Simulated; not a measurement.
A geometry optimisation of CH5AlClIn with PBE0-D3(BJ)/def2-SVP

The starting geometry of this gas-phase singlet was optimised with GFN2-xTB.

```yaml
atoms:
  - { symbol: C, position_ang: [1.6349, -2.9128, -1.7931] }
  - { symbol: Al, position_ang: [0.3210, -1.3013, -1.5025] }
  - { symbol: Cl, position_ang: [-1.0700, -1.3891, -2.9876] }
  - { symbol: In, position_ang: [3.2458, -0.7088, -1.8193] }
  - { symbol: H, position_ang: [2.3690, -3.1917, -1.0144] }
  - { symbol: H, position_ang: [0.8497, -3.6805, -1.7027] }
  - { symbol: H, position_ang: [2.1127, -3.1358, -2.7648] }
  - { symbol: H, position_ang: [-0.1138, -1.4145, -0.0087] }
  - { symbol: H, position_ang: [1.0629, 0.2150, -1.6827] }
```

Task: Where would you expect an optimisation with PBE0-D3(BJ)/def2-SVP to take it?

Result: A new bond forms, giving a structure with Cl3 bridging Al2 and In4, H9 bridging In4 and Al2, given below by its coordinates. Distances that change by over a tenth: Al2–Cl3 (2.04 → 2.30 Å), In4–H9 (2.37 → 2.12 Å). Contacts that close: Cl3–In4 (4.52 → 2.72 Å).

The energy falls by 0.78 eV over 28 steps:

```csv
step,E − E(last) (eV)
1,0.776
4,0.496
7,0.462
10,0.311
13,0.137
16,0.047
19,0.006
22,0.000
25,0.000
28,0.000
```

Final geometry (Å):

```xyz
9

C     1.5480   -3.3187   -1.4635
Al    0.6645   -1.5763   -1.3176
Cl   -0.1694   -0.9650   -3.3682
In    1.7793    0.9052   -3.0835
H     2.1299   -3.5479   -0.5549
H     0.8115   -4.1296   -1.5909
H     2.2388   -3.3645   -2.3211
H    -0.4218   -1.1981   -0.2162
H     1.8314   -0.3246   -1.3600
```

No frequencies were run, so the end isn't proven a minimum. Atoms past krypton carry core potentials, without spin–orbit terms. Run with an electronic-structure code, 71 s on 2 threads of Arm Neoverse V2 (shared host).
